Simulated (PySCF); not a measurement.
# Bonding in `C/C=C\CCNC(C)=O`

Compound: C₇H₁₃NO.
Atom-mapped SMILES: `[CH3:1]/[CH:2]=[CH:3]\[CH2:4][CH2:5][NH:6][C:7]([CH3:8])=[O:9]` (hydrogens: H10, H11, H12 on C1; H13 on C2; H14 on C3; H15, H16 on C4; H17, H18 on C5; H19 on N6; H20, H21, H22 on C8)

Cartesian coordinates in Å at the GFN2-xTB level; atoms count from 1:
```xyz
22
C7H13NO angstrom
C      3.324   -0.348   -0.965
C      2.442   -1.091   -0.017
C      1.377   -0.623    0.616
C      0.813    0.762    0.498
C     -0.234    0.853   -0.625
N     -1.415    0.078   -0.331
C     -2.590    0.647    0.030
C     -3.669   -0.362    0.370
O     -2.760    1.846    0.055
H      4.361   -0.419   -0.639
H      3.051    0.700   -1.044
H      3.262   -0.797   -1.956
H      2.736   -2.121    0.148
H      0.830   -1.290    1.271
H      1.602    1.484    0.289
H      0.335    1.046    1.437
H      0.204    0.506   -1.567
H     -0.567    1.887   -0.739
H     -1.311   -0.923   -0.283
H     -3.335   -1.021    1.167
H     -4.562    0.166    0.690
H     -3.904   -0.961   -0.507
```

Bond orders from the PBE0/pcSseg-1 density (PySCF). Geometry: GFN2-xTB, one conformer, isolated molecule.

Question: Where do the orders between heavy atoms depart from those drawn in the SMILES?

Answer: The largest departure is 0.150, at N6–C7 (drawn single, 1.150). Drawn single, order above 1.12: N6–C7 (1.150).

Question: Give the Mayer order of every bond between heavy atoms, beside its length.

Answer: 
```
 bond  drawn as  length (Å)  Mayer order
C1–C2    single       1.493        1.069
C2–C3    double       1.325        1.943
C3–C4    single       1.500        1.040
C4–C5    single       1.538        1.023
C5–N6    single       1.443        0.921
N6–C7    single       1.354        1.150
C7–C8    single       1.516        0.989
C7–O9    double       1.212        1.913
```

By pair of heavy elements: C–C: lowest C7–C8 (0.989, 1.516 Å), highest C2–C3 (1.943, 1.325 Å); in 1 of the 10 pairs the longer bond (by over 0.003 Å) has the higher order (by 0.02 or more). C–N: lowest C5–N6 (0.921, 1.443 Å), highest N6–C7 (1.150, 1.354 Å).

Question: And the bonds to hydrogen?

Answer: C–H: 0.94 to 0.96 (12 bonds); H–N: 0.93 (1 bond).

Question: Sum the orders of all bonds at each heavy atom with more than one neighbour and set the sums beside the valence in the SMILES.

Answer: C1 3.927 (drawn 4), C2 3.968 (drawn 4), C3 3.941 (drawn 4), C4 3.950 (drawn 4), C5 3.831 (drawn 4), N6 2.997 (drawn 3), C7 4.052 (drawn 4), C8 3.856 (drawn 4). Orders between atoms that aren't bonded are not in these sums.

Mayer orders depend on the basis set.

The PBE0/pcSseg-1 NMR shielding run behind this (22 atoms in its input) took 38 s on one thread (processor not recorded).
